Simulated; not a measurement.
Kinetic energies: the exact non-interacting value of the Kohn-Sham orbitals and orbital-free approximations, as 100 (|E| - |E exact|)/|E exact|, negative where the magnitude is too small. Species: Sr2+ [Kr]; Cm3+ [Rn] 5f7; Ne [Ne]. Method: non-relativistic Kohn-Sham, exchange-only LDA, spin-polarised, spherical densities, point nucleus; computed with a radial shooting solver on a logarithmic mesh with Libxc functionals. Every spin shell is full or empty, so the densities are truly spherical. Functionals are evaluated on that one density, not self-consistently.

| functional | Sr2+ | Cm3+ | Ne |
|---|---|---|---|
| exact (hartree) | 3125.44 | 28375.3 | 127.491 |
| Thomas-Fermi | -5.76 | -4.34 | -8.61 |
| von Weizsacker | -54.51 | -66.72 | -29.88 |
| TF + vW/9 | -0.71 | -0.64 | -0.82 |
| TF + vW/5 | +3.33 | +2.32 | +5.42 |
| APBEK | +0.12 | +0.06 | -0.10 |
| revAPBEK | +0.33 | +0.18 | +0.38 |
| Thakkar | -0.49 | -0.82 | -0.27 |
| Pearson | -1.03 | -0.77 | -2.58 |
| LKT | +21.31 | +14.86 | +36.38 |
| DePristo-Kress | -0.07 | -0.19 | -0.47 |

Run times: 3 timed runs behind this took 0.08 to 0.32 s of wall time each, on one thread (processor not recorded).
